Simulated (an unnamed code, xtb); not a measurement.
**AgAsKSn+: which of two structures lies lower**

We compare a, a singlet given by its coordinates, with b, a singlet given by its coordinates. Both are isolated ions in the gas phase, relaxed with PBE0-D3(BJ)/def2-SVP.

a (Å):

```xyz
4

Ag    0.3553    0.1293    2.3226
As   -0.2502    0.6712   -0.0444
K     1.2321   -1.3089   -2.1418
Sn   -2.3645    0.0696    1.0296
```

Close contacts (Å): Ag1–As2 2.50, Ag1–Sn4 3.01, As2–K3 3.24, As2–Sn4 2.45.

b (Å):

```xyz
4

Ag    0.3741   -1.3244   -0.0803
As   -1.4927   -0.8475   -1.6910
K    -1.6384    4.2873    1.4325
Sn   -1.3240    1.0848   -0.2864
```

Close contacts (Å): Ag1–As2 2.51, Ag1–Sn4 2.95, As2–Sn4 2.39, K3–Sn4 3.65.

Estimate E(b) − E(a) at the level CCSD(T)/def2-SVP + ΔMP2/def2-TZVPP.

Calculated at CCSD(T)/def2-SVP + ΔMP2/def2-TZVPP: E(b) − E(a) = +0.349 eV, so structure a lies lower.

The same difference at several levels:

```csv
level,geometry,E(b) − E(a) (eV),departure from the last row (eV),"job, with rough time for the two"
GFN2-xTB,GFN2-xTB,+0.372,+0.023,optimisation
HF/STO-3G,GFN2-xTB,+0.173,−0.176,"single point, 8.1 s"
r2SCAN-D4/def2-SVP,GFN2-xTB,+0.392,+0.043,"single point, 6.3 s"
PBE0-D3(BJ)/def2-SVP,PBE0-D3(BJ)/def2-SVP,+0.444,+0.095,"optimisation, 53 s"
HF/def2-SVP,PBE0-D3(BJ)/def2-SVP,+0.484,+0.135,part of the CCSD(T) run
MP2/def2-SVP,PBE0-D3(BJ)/def2-SVP,+0.286,−0.063,part of the CCSD(T) run
CCSD(T)/def2-SVP,PBE0-D3(BJ)/def2-SVP,+0.329,−0.020,single point
CCSD(T)/def2-SVP + ΔMP2/def2-TZVPP,PBE0-D3(BJ)/def2-SVP,+0.349,,"single point, 71 s"
```

None of the levels shown reverses the order. The largest departure from CCSD(T)/def2-SVP + ΔMP2/def2-TZVPP is that of HF/STO-3G, 0.176 eV. The last row adds to CCSD(T) the change of the MP2 difference between the two basis sets, here +0.020 eV.

With harmonic frequencies from PBE0-D3(BJ)/def2-SVP (ideal gas, rigid rotor, one conformer each, 298.15 K, 1 atm): on the last row, ΔE + ΔZPE = +0.347 eV. A mode under 50 cm⁻¹ makes harmonic enthalpies and free energies unreliable, so none is given.

The correlated steps freeze 18 core orbitals; the filled d shell of As and Sn is correlated; the last core shell of Ag and K is correlated, in a basis made for valence electrons. Atoms past krypton carry core potentials in the def2 sets, other sets are all-electron and non-relativistic, and no spin–orbit term is included. Codes used: unnamed code, xtb 6.7.1; the last row on 2 threads of Arm Neoverse V2 on a shared host.
